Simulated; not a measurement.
Isolated molecules relaxed with PBE0-D4/def2-TZVP; ΔE leaves out vibrations. CBS: MP2 limit from def2 TZ/QZ plus the TZ coupled-cluster correction, frozen cores. DFT in def2-TZVPP. B3LYP here is the variant with VWN-RPA as its local correlation; programs differ in this. Each species was taken in one conformer, which may not be the lowest.

`C=CC[SiH](F)F` + `CN([SiH3])[SiH2]O` → `CN([SiH2]O)[SiH](F)F` + `C=CC[SiH3]`  (redistribution)

```tsv
level	ΔE (kJ/mol)	difference from CCSD(T)/CBS
ωB97X-V	-20.8	0.8
ωB97M-V	-21.2	0.4
B2PLYP	-20.6	1.0
PBE	-19.9	1.7
r2SCAN	-22.1	-0.5
B3LYP	-20.0	1.6
CCSD/def2-TZVPP	-22.0	-0.4
HF/def2-QZVPP	-21.8	-0.2
SCS-MP2/def2-QZVPP	-20.5	1.1
HF/CBS(def2)	-21.8	-0.2
CCSD(T)/CBS	-21.6	0
```

Largest T1 diagnostic among the species: 0.012.

CCSD(T)/CBS has its own doubt, a few kJ/mol and more with outer-core shells, so smaller differences from it don't rank the levels.

Wall times of runs on species here: PBE0-D4/def2-TZVP vibrational analysis (2 runs), 3.1 to 5.9 min each. They ran on 4 threads of Arm Neoverse N1. Shared hosts; development build.
